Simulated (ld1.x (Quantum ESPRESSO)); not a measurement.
## Building the TM potential for At (PBE, fully relativistic).

ld1.x (Quantum ESPRESSO) 7.5 input, shortened:

```
&input
   title='At', zed=85., rel=2, dft='PBE', iswitch=3,
   config='[Xe] 4f14 5d10 6s2 6p5', rel_dist='average'
 /
 &inputp
   pseudotype=2, tm=.true., lloc=-1, rcloc=1.60,
   nlcc=.true., rcore=1.50
 /
3
6S  1  0   2.00   0.00  1.45  1.45  0.0
6P  2  1   5.00   0.00  2.15  2.15  0.0
5D  3  2  10.00   0.00  1.85  1.85  0.0
 &test
   configts(1)='5d10 6s2 6p5'
 /
```

Open shells are filled in proportion to 2j + 1 (rel_dist='average').

All-electron outer shells of the reference configuration (PBE, scalar-relativistic, ld1.x):

```json
{"shell": "5s", "level (eV)": "-186.52", "outermost node (bohr)": "0.43", "outermost maximum (bohr)": "0.74"}
{"shell": "5p", "level (eV)": "-116.83", "outermost node (bohr)": "0.46", "outermost maximum (bohr)": "0.82"}
{"shell": "5d", "level (eV)": "-39.62", "outermost node (bohr)": "0.49", "outermost maximum (bohr)": "0.97"}
{"shell": "6s", "level (eV)": "-19.37", "outermost node (bohr)": "0.93", "outermost maximum (bohr)": "1.70"}
{"shell": "6p", "level (eV)": "-6.67", "outermost node (bohr)": "1.07", "outermost maximum (bohr)": "2.19"}
```

Estimate the cutoffs (Ry, on a coarse ladder) from which the occupation-weighted sum of valence levels, in a spherical-Bessel basis at the reference potential, stays within 10 and 1 mRy of its value at 400 Ry.

70 Ry and 140 Ry.

What does a ghost test show?

Ghost states, extra bound levels that the all-electron valence spectrum of the same l lacks: s at -81.7 eV, p3/2 at -13.9 eV. A true bound ghost makes a file unfit for plane-wave use.

Its largest configuration-test error is -15 meV (5d10 6s1 6p6). 4 of 7 tests not solved or not reliable. Not counted: 5d9 6s2 6p5 (solver errors, printed error -1671 eV); 5d10 6s2 6p3 (solver errors, printed error -14.1 eV); 5d10 6s2 6p2 (solver errors, printed error -8.3 eV); 1 more.

Cost: the run behind this took 2.3 s on one thread (processor not recorded).
